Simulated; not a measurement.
The nobelium ion No4+, 98 electrons, occupied as [Rn] 5f12. Calculated with a radial shooting solver on a logarithmic mesh with Libxc functionals: Dirac Kohn-Sham, PBEsol, spin-unpolarised, spherical densities, point nucleus; open shells fill j = l - 1/2 first.

Normalised radial functions P(r) = r R(r) (large component), r in bohr:

r	5f5/2
0.001365	0.0000
0.002103	0.0000
0.003265	0.0000
0.005069	0.0000
0.007871	0.0001
0.01212	0.0007
0.01882	0.0029
0.02923	0.0121
0.04502	0.0442
0.0699	0.1404
0.1085	0.3462
0.1685	0.5753
0.2596	0.4609
0.4031	-0.2638
0.6259	-1.0121
0.964	-1.0135
1.497	-0.5439
2.324	-0.1632
3.609	-0.0216

5f5/2: eigenvalue -54.864 eV, 1 radial node at r = 0.354 bohr, <r> = 0.964 bohr, 90 % of the charge inside 1.51 bohr.

The calculation behind this needed 0.24 s of wall time on one thread (processor not recorded).
